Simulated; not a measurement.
**nanodot Si35H35(trifluoromethyl), monohydride site nearest the centre (charge 0, multiplicity 1)**

Method: PBE0-D3(BJ)/def2-SVP // PBE-D3(BJ)/def2-SVP.

```
Property                Value
-------------  --------------
HOMO                 -7.10 eV
dipole moment          1.93 D
LUMO                 -1.91 eV
HOMO–LUMO gap         5.20 eV
total energy   -10483.8858 Ha
```

```xyz
74

Si     0.1791     0.1785    -0.0586
Si    -1.1633    -1.1730     1.3117
Si    -1.1948     1.5382    -1.3926
Si     1.5089    -1.1867    -1.4313
Si     1.5502     1.5196     1.2963
Si    -2.4978    -2.4772    -0.1121
Si    -2.5620     0.1980    -2.7627
Si    -2.5284     0.1603     2.6881
Si    -2.5465     2.8772    -0.0061
Si     0.1387    -2.5244    -2.8008
Si     0.1789    -2.5674     2.6497
Si     0.1633     2.8990    -2.7517
Si     0.1923     2.8658     2.6698
Si     2.8571    -2.5681    -0.0837
Si     2.8611     0.1803    -2.7900
Si     2.9050     0.1317     2.6311
Si     2.8995     2.8782    -0.0718
Si    -3.9395    -1.1537    -1.4118
Si    -3.9134     1.5086     1.3439
Si    -1.2039    -3.9108    -1.4499
Si    -1.2233    -1.1556    -4.1520
Si    -1.1495     1.5044     4.0470
Si    -1.1722     4.2457     1.3334
Si     1.4976    -3.9432     1.2672
Si     1.5523    -1.2182     4.0090
Si     1.4978     1.5448    -4.1445
Si     1.5283     4.2621    -1.3983
Si     4.2552    -1.2238     1.2557
Si     4.2537     1.5155    -1.4371
Si    -5.2980     0.1730    -0.0178
Si     0.1304    -5.2986    -0.0925
Si     0.1312     0.2044    -5.5187
Si     0.2161     0.1386     5.3974
Si     0.1738     5.6200    -0.0284
Si     5.6204     0.1343    -0.1031
H     -3.4181     1.1083    -3.6137
H     -3.3632    -0.7470     3.5589
H     -3.4163     3.7432    -0.8894
H      1.0302    -3.3751    -3.6768
H     -0.7225    -3.4080     3.5210
H     -0.7357     3.7684    -3.6018
H      1.0930     3.7250     3.5283
H      3.7032    -3.4320    -0.9916
H      3.7110    -0.7130    -3.6654
H      3.7836     1.0136     3.4895
H      3.7739     3.7329     0.8176
H     -4.7720    -2.0667    -2.2816
H     -4.7612     2.3909     2.2325
H     -2.1356    -4.7243    -2.3181
H     -2.1176    -2.0308    -5.0011
H     -2.0207     2.3887     4.9108
H     -2.0438     5.0949     2.2313
H      2.3859    -4.8098     2.1313
H      2.4416    -2.1084     4.8480
H      2.3797     2.4318    -4.9946
H      2.4009     5.1211    -2.2856
H      5.1102    -2.1146     2.1288
H      5.1068     2.3941    -2.3243
H     -6.1650     1.0609    -0.8772
H     -6.1908    -0.7012     0.8241
H      0.9972    -6.1638    -0.9747
H     -0.7406    -6.1929     0.7513
H      0.9893    -0.6595    -6.4107
H     -0.7351     1.0778    -6.3932
H      1.0953     0.9989     6.2721
H     -0.6420    -0.7256     6.2888
H      1.0388     6.5045     0.8362
H     -0.6967     6.5028    -0.8893
H      6.5178     0.9832     0.7642
H      6.4903    -0.7273    -0.9858
C     -3.6046    -3.5904     1.0580
F     -4.3882    -2.8346     1.8807
F     -2.8448    -4.3903     1.8611
F     -4.4340    -4.4043     0.3559
```
Charge 0, spin multiplicity 1.
